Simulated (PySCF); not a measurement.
Al(F)2(OH)(HOMe) (CH5AlF2O2), SMILES CO.[OH][Al]([F])[F] (of its parts, which are bonded in the computed structure), neutral, multiplicity 1. Atoms are numbered in the order given.

```xyz
11

Al     0.1785     0.5809    -0.1860
F      1.7768     1.0352     0.0057
F     -0.8373     1.0254     1.0749
O     -0.4728     0.4217    -1.7760
H     -0.3215     1.0186    -2.5152
C     -0.6818    -1.9755     1.0660
O      0.0368    -1.3401    -0.0136
H     -1.7363    -1.6679     1.0627
H     -0.2064    -1.6392     1.9933
H     -0.5842    -3.0646     0.9644
H     -0.3488    -1.5432    -0.8910
```

Geometry optimised at TPSSh-D3(BJ)/def2-SVP. The structure was generated by enumeration; whether it is a known compound was not checked. The values are those of a single conformer.

Level of theory: B3LYP/pcSseg-1 (PySCF).

GIAO shieldings, no solvent; atoms listed in one row are averaged. δ = σ(ref) − σ: ¹⁹F against CFCl3 (σ = 161.7 ppm); ¹⁷O against H2O (σ = 333.8 ppm); ¹H against TMS (σ = 31.68 ppm); ¹³C against TMS (σ = 181.3 ppm), references at their B3LYP-D3(BJ)/def2-TZVP geometries, non-relativistic.

Computed chemical shifts:
```
nucleus        atoms  count  δ (ppm)
-------  -----------  -----  -------
¹⁹F               F2      1   -214.2
¹⁹F               F3      1   -222.5
¹⁷O               O7      1     30.6
¹⁷O               O4      1      4.1
¹H       H8, H9, H10      3     4.19
¹H               H11      1     3.58
¹H                H5      1     1.03
¹³C               C6      1     60.4
```
